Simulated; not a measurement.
Reactions of `FBBCl`.

Computed with an electronic-structure code on PBE0-D4/def2-TZVP structures; ΔE is electronic, products minus reactants. CCSD(T)/CBS is the MP2 limit (def2-TZVPP, def2-QZVPP) plus CCSD(T) − MP2 in def2-TZVPP, frozen cores. This one scheme is used for every species. Elements past krypton have def2 core potentials. For Ge, Sn, Te outer-core shells are correlated without core-valence functions, which leaves a few kJ/mol of doubt a bond. Scalar relativity is left out up to krypton. One conformer a species, not always the lowest.

```csv
reaction,HF/CBS(def2) (kJ/mol)
`FBBCl` + CH₃NH₂ → `CNBCl` + `BF`,-176
`FBBCl` + acetic acid → `CC(=O)OBCl` + `BF`,-141
`FBBCl` + CH₃SH → `CSBCl` + `BF`,-104
`FBBCl` + `N[CH2][SnH3]` → `FBN[CH2][SnH3]` + `BCl`,-171
`FBBCl` + H₂Te → `ClB[TeH]` + `BF`,-74
`FBBCl` + `B[SiH2]O` → `B[SiH2]OBF` + `BCl`,-198
`FBBCl` + `[AlH3]` → `[AlH2][BH]Cl` + `BF`,5
`FBBCl` + `O[SiH2][SiH3]` → `FBO[SiH2][SiH3]` + `BCl`,-195
`FBBCl` + `OCS` → `FBOCS` + `BCl`,-193
`FBBCl` + `[NH2][GeH2][OH]` → `[NH2][GeH2][O]BF` + `BCl`,-206
```

Question: Give the CCSD(T)/CBS values in the same order. (Estimate.)

Answer: The calculation gave: -176, -131, -117, -171, -92, -182, 0, -182, -183, -193 kJ/mol.

Largest T1 diagnostic: 0.015, for `CC(=O)O`.

Wall-clock times of runs on species here (3 to 12 atoms): PBE0-D4/def2-TZVPP single point (23 runs), 0.25 to 6.5 s each; PBE0-D4/def2-TZVP vibrational analysis (22 runs), 1.5 s to 5.4 min each. They ran on 2 to 4 threads of various AMD EPYC, Arm Neoverse and Intel Xeon processors (where recorded). Some hosts were shared with other jobs. The program was a development build.
